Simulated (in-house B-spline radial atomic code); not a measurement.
OLYP excitations of At⁵⁺

Method: OLYP. Computed with an all-electron radial atomic-structure program (B-spline basis): linear response of the closed shell [Xe] 4f14 5d10 6s2 with the functional's adiabatic kernel; scalar-relativistic (spin-free one-electron X2C), finite nucleus, no spin-orbit coupling, no double excitations, S, P, D and F terms only; shells from n = 4 respond. Only terms of natural parity with L up to 3 were computed.

Spin-orbit coupling is strong here, so these LS terms don't match observed levels.

Command:
```bash
python run_td.py task.json out
```
Settings (radii: box in bohr, nucleus in fm):
```
Z                        85
electrons                80
configuration            [Xe] 4f14 5d10 6s2
hamiltonian              x2c
method                   optx,lyp
box_radius               16.35
rms_radius               5.53912
intervals                70
```

Run time, properties included: 2.5 s on 1 thread of Intel(R) Xeon(R) Platinum 8559C (Emerald Rapids) (shared host).

The lowest states, in the order of their Tamm-Dancoff energies; the method's threshold (minus the highest occupied level) is 68.59 eV. Labels give the largest channel, * marks a mixed state, and oscillator strengths are full-response dipole values. Semilocal kernels can invert the small singlet-triplet splittings of Rydberg terms. Energies in eV:

```tsv
state	full response	Tamm-Dancoff	oscillator strength
6s → 6p 3P	15.050	15.180	-
6s → 6p 1P	18.730	19.235	1.7
6s → 6d 3D	33.78	33.81	-
6s → 5f 3F	34.41	34.50	-
6s → 6d 1D	34.74	34.77	-
6s → 5f 1F	35.89	35.92	-
6s → 7s 3S	35.91	35.92	-
6s → 7s 1S	36.67	36.74	-
5d → 6p 3P	?	?	-
5d → 6p 3F	?	?	-
5d → 6p 1F	41.85	41.85	-
6s → 7p 3P	41.92	41.93	-
6s → 7p 1P	42.05	42.08	0.148
5d → 6p 1P	43.04	43.16	1.1
6s → 6f 3F	49.42	49.43	-
6s → 7d 3D	49.52	49.53	-
6s → 6f 1F	49.56	49.56	-
6s → 7d 1D	49.78	49.79	-
6s → 8s 3S	50.36	50.37	-
6s → 8s 1S	50.57	50.59	-
```

**Question.** Where does 5d → 6p 3F lie?

**Answer.** At 41.36 eV in full response, 41.38 eV in Tamm-Dancoff.

**Question.** Where does 5d → 6p 3P lie?

**Answer.** At 40.85 eV in full response, 40.91 eV in Tamm-Dancoff.

**Question.** How large is the singlet-triplet splitting of 6s → 6p (P terms) in Tamm-Dancoff?

**Answer.** 4.05 eV, from the unrounded values.

**Question.** What polarisabilities and dispersion coefficient does the method give?

**Answer.** Dipole 5.767 bohr³, quadrupole 11.11 bohr⁵, C6 28.75 hartree·bohr⁶ for two such species.
